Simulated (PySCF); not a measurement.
**Removing the step error of a finite difference**

System: C4H9AlO (SMILES C=[CH][Al]([OH])[CH2]C), singlet, geometry from GFN2-xTB (such geometries of metal compounds can be far from the true shape). Level: PBE0/6-31G, polarisability run with PySCF. Sums are taken with unrounded values, so a last digit can differ.

Second differences of the energy in a field along z gave a polarisability along z of 68.586 bohr³ at step 0.005 and 68.960 bohr³ at step 0.02 (atomic units).

### Question
Extrapolate to zero step.

### Answer
The leading error of a symmetric difference goes as h², so A(h) = A0 + c h². Then c = (68.960 - (68.586))/(0.02² - 0.005²) = 997 (atomic units) and A0 = 68.586 - c × 0.005² = 68.561 bohr³. The analytic value from the same program and level is 68.562 bohr³: the smaller step missed it by 0.024, the extrapolation by -0.001.
